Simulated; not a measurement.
The gradient vanishes at this geometry of C2H8F2Si2 (drawn as F[SiH2]CC[SiH2]F) (point group C1).

```xyz
14

F      0.6963    -0.8355     2.7746
Si     0.4890     0.6210     2.1350
C     -0.3760     0.4395     0.4950
C      0.4021    -0.4287    -0.5089
Si    -0.5235    -0.5698    -2.1193
F      0.2947    -1.4674    -3.1656
H     -0.3119     1.4221     3.0948
H      1.8362     1.2195     1.9556
H     -0.5392     1.4494     0.0964
H     -1.3748     0.0258     0.6787
H      1.3935    -0.0044    -0.7020
H      0.5710    -1.4307    -0.1012
H     -0.7121     0.7730    -2.7268
H     -1.8451    -1.2135    -1.9062
```
Charge 0, spin multiplicity 1.

Question: Is this stationary point a minimum or a saddle point for PBE0/def2-TZVP, restricted? Give the evidence from the Hessian.

Answer: Minimum. Harmonic wavenumbers (cm⁻¹): 54, 57, 87, 113, 170, 274 (the lowest ones).
